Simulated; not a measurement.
# Energy profile

The step: C₂H₈OSi (CO[SiH2]C) → CH₆Si ([CH3][SiH3]) + CH₂O ([CH2][O]); bonds formed: Si1–H4; bonds broken: Si1–O2, C3–H4 (atoms numbered as in the saddle structure below).

| atom | x (Å) | y (Å) | z (Å) |
| --- | --- | --- | --- |
| Si1 | -0.2973 | 0.6915 | 0.3560 |
| O2 | 1.3686 | -0.6857 | 0.2810 |
| C3 | 0.5166 | -1.3573 | 0.9489 |
| H4 | -0.7662 | -0.7238 | 0.9497 |
| H5 | 0.5530 | 1.3999 | 1.3324 |
| H6 | -1.6829 | 1.2466 | 0.6170 |
| C7 | -0.1040 | 0.7699 | -1.4869 |
| H8 | 0.5708 | -1.3888 | 2.0532 |
| H9 | 0.0855 | -2.2857 | 0.5291 |
| H10 | -0.6920 | 1.6100 | -1.8676 |
| H11 | -0.4935 | -0.1456 | -1.9388 |
| H12 | 0.9412 | 0.8692 | -1.7740 |

Electronic energies by CCSD(T) at an estimated basis limit (MP2 extrapolated from triple and quadruple zeta, plus CCSD(T) − MP2 in triple zeta), on PBE0-D4/def2-TZVP structures; C₂H₈OSi, singlet; no counterpoise correction. Program: an electronic-structure code. Basis: def2-TZVPP and def2-QZVPP. Cores are frozen in the correlated methods. Extrapolation: Hartree–Fock as exp(−7.88 √X), correlation as X^−2.97.

Task: Give the profile in kcal/mol, counted from the start structure. (To be estimated.)

Result: Computed:
| point | kcal/mol |
| --- | --- |
| start structure | 0.00 |
| saddle | 79.48 |
| end structure | 45.42 |
| separated: CH₆Si (linked as [CH3][SiH3]; Si1, H4, H5, H6, C7, H10, H11, H12; singlet) + CH₂O (linked as [CH2][O]; O2, C3, H8, H9; singlet) | 48.04 |

No T1 diagnostic of these runs exceeds 0.016.

For scale, one of the runs: CCSD(T)/def2-TZVPP, 247 basis functions, launched by `dft run in.yaml --threads 4 --pin off --events-out ev --progress --plain --max-ram 9574MiB`. The run took 2 min on 4 CPU threads of an Arm Neoverse V1 (shared host), with 5.1 GiB of host memory at its peak.
